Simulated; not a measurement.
Neutral mercury, 80 electrons, occupied as [Hg]. Calculated with a radial shooting solver on a logarithmic mesh with Libxc functionals: Dirac Kohn-Sham, BLYP, spin-unpolarised, spherical densities, point nucleus.

Radial electron density D(r) = 4 pi r^2 rho(r):

```
   r/bohr * D(r) (the largest magnitude, 149, reaches the edge; | marks zero)
 0.001338 |     *
 0.001558 |       *
 0.001814 |         *
 0.002112 |           *
 0.002458 |             *
 0.002862 |                *
 0.003332 |                   *
 0.003879 |                       *
 0.004516 |                           *
 0.005257 |                              *
  0.00612 |                                  *
 0.007124 |                                     *
 0.008294 |                                        *
 0.009656 |                                         *
  0.01124 |                                          *
  0.01309 |                                         *
  0.01523 |                                        *
  0.01774 |                                      *
  0.02065 |                                     *
  0.02404 |                                     *
  0.02798 |                                       *
  0.03257 |                                           *
  0.03792 |                                                *
  0.04415 |                                                    *
  0.05139 |                                                      *
  0.05983 |                                                    *
  0.06965 |                                                *
  0.08109 |                                            *
   0.0944 |                                          *
   0.1099 |                                             *
   0.1279 |                                                 *
   0.1489 |                                                  *
   0.1734 |                                             *
   0.2019 |                                    *
    0.235 |                             *
   0.2736 |                            *
   0.3185 |                               *
   0.3708 |                                 *
   0.4316 |                              *
   0.5025 |                       *
    0.585 |               *
    0.681 |          *
   0.7928 |        *
   0.9229 |       *
    1.074 |      *
    1.251 |    *
    1.456 |   *
    1.695 |  *
    1.973 | *
    2.297 |*
    2.675 |*
    3.114 *
    3.625 *
     4.22 *
    4.912 *
    5.719 *
    6.658 *
    7.751 *
    9.023 *
```

D(r) has 4 maxima, at r = 0.0112, 0.0510, 0.142, 0.368 bohr, and minima at 0.0220, 0.0914, 0.261 bohr, inside which lie 2.03, 11.08, 30.06 electrons.

Time and hardware: the run behind this took 0.18 s on one thread (processor not recorded).
